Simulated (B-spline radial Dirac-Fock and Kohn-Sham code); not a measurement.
These are calculated numbers from a radial finite-basis atomic code; the model is Dirac-Fock energy differences between relaxed states, corrected for Breit and QED terms. Free neutral atoms.

Q: Order these X-ray lines by photon energy, lowest first.
A. Yb Lγ2
B. Ge Kβ3
C. Nd Lβ3
D. Fr Lη
E. Pm Lη
F. Sm Lβ15

A: E (5360.6 eV), C (5831.9 eV), F (6578.0 eV), A (10093.6 eV), B (10975.1 eV), D (13246.0 eV).
